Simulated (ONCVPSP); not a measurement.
## Pseudopotential generation for Dy (Z = 66): ONCV, PBEsol, scalar-relativistic.

Dy (Z = 66), optimised norm-conserving Vanderbilt (ONCV), made with ONCVPSP 4.0.1 (PBEsol, scalar-relativistic). Core [Xe] 4f9, reference 5d1 6s2. Waves: 6s: rc 3.30 bohr, ncon 4, nbas 8, qcut 2.4 1/bohr, 2 projectors, debl 2.2 Ha; p scattering state at 0.02 Ha: rc 3.15 bohr, ncon 4, nbas 9, qcut 2.8 1/bohr, 1 projector; 5d: rc 3.55 bohr, ncon 5, nbas 10, qcut 5.1 1/bohr, 1 projector. Local part: polynomial inside 2.60 bohr (lpopt 5, dvloc0 0 Ha). Core correction: Teter function, fcfact 5.5, rcfact 1.2.

All-electron outer shells of the reference configuration (PBEsol, scalar-relativistic, ld1.x):

```
shell  level (eV)  outermost node (bohr)  outermost maximum (bohr)
   4f       -9.22                      –                      0.53
   6s       -4.29                   1.54                      3.27
   5d       -2.33                   0.76                      1.91
```

Question: Does the generator finish with these settings?

Answer: No. ONCVPSP 4.0.1 stopped with "ERROR pspot: first pseudo wave function has node, program will stop": the optimised pseudo-wave of the first projector has a node, so the radial equation cannot be inverted for a potential. It happened in the s channel.

The ONCVPSP run behind this lasted 0.48 s of wall time on one thread (processor not recorded).
